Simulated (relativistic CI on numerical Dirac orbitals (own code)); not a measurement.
# Pa45+: sensitivity of the levels to the model

Base calculation: Dirac-Coulomb-Breit CI, separate exchange-only KLI orbitals for each configuration, model QED (radiative potential, 1s self-energy scaled to tabulated hydrogen-like ionisation energies), unscaled Slater integrals.

Configurations in the expansion (outside the closed core [Ar] 3d10): 4s2 4p6 4d10, 4s2 4p6 4d9 4f, 4s2 4p5 4d10 4f, 4s 4p6 4d10 4f, 4s2 4p6 4d9 5s, 4s2 4p6 4d9 5p, 4s2 4p6 4d9 5d, 4s2 4p5 4d10 5s, 4p6 4d10 4f2, 4p6 4d9 4f3, 4p5 4d10 4f3, 4p6 4d9 4f2 5s, 4p6 4d9 4f2 5p, 4p6 4d9 4f2 5d. Double excitations out of closed p, d and f shells are left out; levels of such configurations are missing from the list, as are those of other unlisted configurations, and high levels can miss mixing partners. These lack a partner that the ground configuration has and come out too high: 4s2 4p5 4d10 5s.

The lowest level and the first level of each name with at least 55 % of one term (blank where a level has no safe partner in the second run):

| Level | Base (eV) | Shift (eV) |
| --- | --- | --- |
| 4s2 4p6 4d10 1S_0 | 0.000 | 0.000 |
| 4s2 4p6 4d9 4f 3P°_0 | 273.510 | -0.064 |
| 4s2 4p6 4d9 4f 3P°_1 | 277.823 | -0.066 |
| 4s2 4p6 4d9 4f 3H°_5 | 283.135 | -0.068 |
| 4s2 4p6 4d9 4f 3F°_3 | 287.930 | -0.003 |
| 4s2 4p6 4d9 4f 3H°_6 | 294.954 | -0.068 |
| 4s2 4p6 4d9 4f 3F°_4 | 301.836 | +0.008 |
| 4s2 4p6 4d9 4f 3G°_5 | 304.243 | -0.068 |
| 4s2 4p6 4d9 4f 3D°_1 | 312.677 | -0.064 |
| 4s2 4p6 4d9 4f 3H°_4 | 332.768 | -0.067 |
| 4s2 4p6 4d9 4f 3G°_3 | 342.658 | -0.062 |
| 4s2 4p6 4d9 4f 1P°_1 | 384.320 | -0.009 |
| 4s2 4p5 4d10 4f 3D_1 | 587.475 | -0.063 |
| 4s2 4p5 4d10 4f 3G_4 | 593.847 | -0.057 |
| 4s2 4p5 4d10 4f 3D_2 | 593.882 | -0.064 |
| 4s2 4p5 4d10 4f 3G_5 | 605.340 | -0.051 |
| 4s2 4p5 4d10 4f 3F_4 | 614.266 | -0.064 |
| 4s2 4p5 4d10 4f 1D_2 | 616.794 | -0.065 |
| 4s2 4p6 4d9 5s 3D_3 | 731.223 | +0.001 |
| 4s2 4p6 4d9 5s 1D_2 | 732.750 | -0.029 |
| 4s2 4p6 4d9 5s 3D_1 | 782.535 | +0.007 |
| 4s2 4p6 4d9 5s 3D_2 | 783.525 | -0.016 |

At this charge energies of transitions that change n are usually good to better than 1 %, and those within a shell (Δn = 0) to a few per cent.

Task: One thing was changed in a second run, which moved the levels as shown. Which?
A. configuration mixing switched off
B. Breit term removed
C. QED terms removed
D. P86 correlation estimate

Result: A. Configuration mixing switched off. Without mixing, levels that were pushed by configurations of the same parity and J return to their single-configuration places.

LS names give the leading component of a level, which can be under half, so a name can repeat, a term be missing and a line seem to break the LS rules.

Time and hardware: of two timed runs behind this, the shorter took 3.1 s of wall time and the longer 3.2 s, on one thread of Arm Neoverse N1. The hosts were shared with other jobs.
